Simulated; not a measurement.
Correlation energies from several functionals, in hartree. Species: Po+ [Hg] 6p3; Kr6+ [Ar] 3d10 4s2; Ni24+ [He] 2s2; Sn3+ [Kr] 4d10 5s1. Method: non-relativistic Kohn-Sham, exchange-only LDA, spin-polarised, spherical densities, point nucleus; computed with a radial shooting solver on a logarithmic mesh with Libxc functionals. Every spin shell is full or empty, so the densities are truly spherical. Functionals are evaluated on that one density, not self-consistently.

[
 {"functional": "PW92", "Po+": "-8.6955", "Kr6+": "-2.9430", "Ni24+": "-0.45347", "Sn3+": "-4.6186"},
 {"functional": "PZ", "Po+": "-8.7018", "Kr6+": "-2.9411", "Ni24+": "-0.45412", "Sn3+": "-4.6163"},
 {"functional": "Chachiyo", "Po+": "-8.6010", "Kr6+": "-2.9044", "Ni24+": "-0.44929", "Sn3+": "-4.5592"},
 {"functional": "PBEsol", "Po+": "-5.7371", "Kr6+": "-1.7468", "Ni24+": "-0.14001", "Sn3+": "-2.9005"},
 {"functional": "PW91", "Po+": "-5.5003", "Kr6+": "-1.6668", "Ni24+": "-0.14516", "Sn3+": "-2.7747"},
 {"functional": "AM05", "Po+": "-8.2029", "Kr6+": "-2.7194", "Ni24+": "-0.39805", "Sn3+": "-4.3060"},
 {"functional": "TPSS", "Po+": "-5.1223", "Kr6+": "-1.5278", "Ni24+": "-0.11318", "Sn3+": "-2.5654"},
 {"functional": "B95", "Po+": "-6.3686", "Kr6+": "-1.8905", "Ni24+": "-0.19756", "Sn3+": "-3.1423"}
]

Time and hardware: 4 timed runs behind this needed 0.05 to 0.23 s of wall time each, on one thread (processor not recorded).
